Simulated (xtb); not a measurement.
Pd, triplet (GFN-xTB shapes and energies of metal compounds can be far from the true ones) (another spin typed on purpose, not shown lowest).

Input for xtb:
```
$ xtb mol.xyz --gfn 1 --chrg 0 --uhf 2 --json

# file mol.xyz
1

Pd     0.00000000     0.00000000     0.00000000
```

Task: What does this run give for the total energy?

Result: 
* **total energy**: -4.1952 Eh
